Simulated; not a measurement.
Reaction (ligand exchange at the Si–C bond): `C[SiH2]O[SiH3]` + NH₃ → `N[SiH2]O[SiH3]` + CH₄

Isolated molecules relaxed with PBE0-D4/def2-TZVP; ΔE leaves out vibrations. CCSD(T)/CBS is the MP2 limit (def2-TZVPP, def2-QZVPP) plus CCSD(T) − MP2 in def2-TZVPP, frozen cores. This one scheme is used for every species. DFT in def2-TZVPP. B3LYP here is the variant with VWN-RPA as its local correlation; programs differ in this. One conformer a species, not always the lowest.

`C[SiH2]O[SiH3]`:

Z-matrix (Å, degrees):
```
C
Si 1 1.856
H 1 1.092 2 110.9
H 1 1.093 2 110.3 3 -119.8
H 1 1.092 2 110.9 3 120.4
O 2 1.640 1 109.0 3 -60.2
H 2 1.489 1 110.7 3 179.8
H 2 1.489 1 110.7 3 59.8
Si 6 1.632 2 145.8 1 179.9
H 9 1.483 6 108.3 2 -179.8
H 9 1.487 6 110.4 2 -60.0
H 9 1.487 6 110.4 2 60.4
```

NH₃:

Z-matrix (Å, degrees):
```
N
H 1 1.013
H 1 1.013 2 107.1
H 1 1.013 2 107.1 3 -114.5
```

`N[SiH2]O[SiH3]`:

Cartesian coordinates in Å:
```
N 1.440 -0.913 1.627
Si 0.167 0.074 1.080
O -0.100 -0.004 -0.536
Si -0.972 0.471 -1.828
H 1.330 -1.911 1.709
H 2.402 -0.660 1.472
H -1.071 -0.374 1.764
H 0.516 1.477 1.412
H -0.871 1.943 -2.013
H -0.438 -0.211 -3.033
H -2.403 0.108 -1.654
```

CH₄:

Z-matrix (Å, degrees):
```
C
H 1 1.090
H 1 1.090 2 109.5
H 1 1.090 2 109.5 3 -120.0
H 1 1.090 2 109.5 3 120.0
```

(1) Is it downhill or uphill in electronic energy at CCSD(T)/CBS, and by how much? (Estimate.)

(2) What do these levels give: revPBE-D4, B97M-V, r2SCANh-D4, ωB97X-V, PBE, BLYP, B3LYP, MP2/def2-SVP, CCSD(T)/def2-SVP, CCSD/def2-TZVPP, HF/CBS(def2), CCSD/CBS(def2)? (An estimate is asked.)

Largest T1 diagnostic among the species: 0.011.

Results:

(1) The calculation gave: Downhill: ΔE = -65.2 kJ/mol.

(2) The program gave: revPBE-D4 -59.7, B97M-V -65.7, r2SCANh-D4 -66.3, ωB97X-V -65.6, PBE -61.4, BLYP -67.7, B3LYP -69.0, MP2/def2-SVP -68.4, CCSD(T)/def2-SVP -66.0, CCSD/def2-TZVPP -66.2, HF/CBS(def2) -74.6, CCSD/CBS(def2) -66.0 kJ/mol.

In def2-TZVPP, CCSD(T) changes the Hartree–Fock value by +8.8 kJ/mol (the triples alone add +0.8 kJ/mol) and MP2 changes it by +6.6 kJ/mol. Leaving LDA and LC-ωPBE aside and taking each functional with its dispersion term where it has one, the values, not all of them listed here, spread over 11.0 kJ/mol, from BHLYP-D4 to revPBE-D4. LDA lies −3.6 kJ/mol from PBE without D4. From BLYP to BHLYP (50 % exact exchange), in def2-TZVPP and without D4, ΔE moves by −4.1 kJ/mol.

Wall-clock times of runs on species here (4 to 12 atoms): revPBE-D4/def2-TZVPP single point (4 runs), 0.25 to 4.7 s each on 2 to 4 threads; CCSD(T)/def2-SVP single point (4 runs), 0.2 to 8 s each on 2 to 4 threads; r2SCANh-D4/def2-TZVPP single point (4 runs), 0.7 to 10 s each on 2 to 4 threads; LC-wPBE/def2-TZVPP single point (2 runs), 0.75 to 6.5 s each on 2 threads; PBE0-D4/def2-TZVP relaxation (4 runs), 0.85 to 47 s each on 2 to 4 threads; PBE0-D4/def2-TZVP vibrational analysis (4 runs), 1.7 s to 6.1 min each on 2 to 4 threads. The processor was AMD EPYC 7R13 (where recorded). Some hosts were shared, so the times are rough. The program was a development build.
